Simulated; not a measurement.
`OCB1C=C1` + H₂S → `OCS` + `B1C=C1`  (substitution at a C–B bond)

Program: an electronic-structure code. Geometries: PBE0-D4/def2-TZVP. ΔE: electronic, gas phase. CCSD(T)/CBS is the MP2 limit (def2-TZVPP, def2-QZVPP) plus CCSD(T) − MP2 in def2-TZVPP, frozen cores. This one scheme is used for every species. DFT in def2-TZVPP. Each species was taken in one conformer, which may not be the lowest.

| level | ΔE (kJ/mol) |
| --- | --- |
| CAM-B3LYP | 44.0 |
| CCSD(T)/def2-SVP | 49.6 |

Q: What does CCSD(T)/CBS give? (Estimate.)

A: the program gave: +42.6 kJ/mol. The listed levels differ from it by 1.4, 7.0 kJ/mol.

Q: What do rigid-rotor, harmonic-oscillator terms from PBE0-D4/def2-TZVP frequencies (298.15 K, 1 bar) make of the CCSD(T)/CBS value? (An estimate is asked.)

A: The calculation gave: ΔZPE = +5.6 kJ/mol, ΔH = +45.3 kJ/mol, ΔS = -3 J/(mol·K), ΔG = +46.1 kJ/mol.

Largest T1 diagnostic among the species: 0.011.

In def2-TZVPP, CCSD(T) changes the Hartree–Fock value by +6.2 kJ/mol (the triples alone add −0.6 kJ/mol) and MP2 changes it by +4.0 kJ/mol. At CCSD(T), def2-SVP lies +7.0 kJ/mol from the extrapolated value and def2-TZVPP +3.1 kJ/mol.

CCSD(T)/CBS has its own doubt, a few kJ/mol and more with outer-core shells, so smaller differences from it don't rank the levels.

Wall-clock times of runs on species here (3 to 10 atoms): CCSD(T)/def2-SVP single point (4 runs), 0.15 to 11 s each; CCSD(T)/def2-QZVPP single point (2 runs), 8 s to 4.5 min each. They ran on 2 threads of various Arm Neoverse and Intel Xeon processors (where recorded). Some hosts were shared, and the program was a development build.
